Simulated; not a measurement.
Results of a calculation; reference values are marked as such.
Cf2+, configuration [Rn] 5f10. Code: a radial shooting solver on a logarithmic mesh with Libxc functionals. Model: Dirac Kohn-Sham, PBEsol, spin-unpolarised, spherical densities, point nucleus; open shells fill j = l - 1/2 first.

Spin-orbit splittings of the eigenvalues, e(l+1/2) - e(l-1/2), with zeta = 2 splitting/(2l+1) and mean radii in bohr:

shell  occ.  splitting (eV)  zeta (eV)  <r> j=l-1/2  <r> j=l+1/2
2p        6            5271       3514      0.04099      0.05209
3p        6            1235      823.1       0.1249       0.1448
3d       10           240.5      96.21       0.1244       0.1301
4p        6           332.2      221.4       0.2858       0.3241
4d       10           59.51      23.80       0.3183       0.3294
4f       14           16.31      4.660       0.3132       0.3185
5p        6           84.55      56.37       0.6088       0.6898
5d       10           12.53      5.011       0.7585       0.7866
5f       10           1.619     0.4627        1.167        1.211
6p        6           13.02      8.677        1.457        1.723
6d        0          0.7684     0.3073        2.599        2.733

Time and hardware: the run behind this took 0.22 s on one thread of Arm Neoverse V2. The host was shared, so the time is rough.
